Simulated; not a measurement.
Compare A (`F[SiH]1C[SiH2]O1`) with its isomer B (`FC1([SiH3])O[SiH2]1`).

Program: an electronic-structure code. Geometries: PBE0-D4/def2-TZVP. ΔE: electronic, gas phase. CCSD(T)/CBS is the MP2 limit (def2-TZVPP, def2-QZVPP) plus CCSD(T) − MP2 in def2-TZVPP, frozen cores. Functionals use def2-TZVPP. B3LYP here is the variant with VWN-RPA as its local correlation; programs differ in this.

Task: Which is lower in electronic energy at CCSD(T)/CBS, and by how much? (Best estimate.)

Result: the program gave: A, by 127.4 kcal/mol.

Task: Give E(B) − E(A) in kcal/mol with CCSD(T)/def2-TZVPP, r2SCAN-D4, B2PLYP, MP2/def2-TZVPP, HF/def2-TZVPP, PBE0-D4, B3LYP. (Best estimate.)

Result: the program gave: CCSD(T)/def2-TZVPP 125.7, r2SCAN-D4 123.1, B2PLYP 124.8, MP2/def2-TZVPP 130.7, HF/def2-TZVPP 131.5, PBE0-D4 122.0, B3LYP 120.8. None reverses the order clearly.

Largest T1 diagnostic: 0.015.

From PBE to PBE0 (25 % exact exchange), in def2-TZVPP and without D4, E(B) − E(A) moves by +7.2 kcal/mol. In def2-TZVPP, CCSD(T) changes the Hartree–Fock value by −5.8 kcal/mol (the triples alone add −1.8 kcal/mol) and MP2 changes it by −0.8 kcal/mol.

Wall-clock times of runs on species here (10 atoms): PBE0-D4/def2-TZVPP single point (2 runs), 2.1 to 4 s each; CCSD(T)/def2-TZVPP single point (2 runs), 92 s to 2.9 min each. They ran on 4 threads of Arm Neoverse V1 or Arm Neoverse V2. The hosts were shared, and the program was a development build.
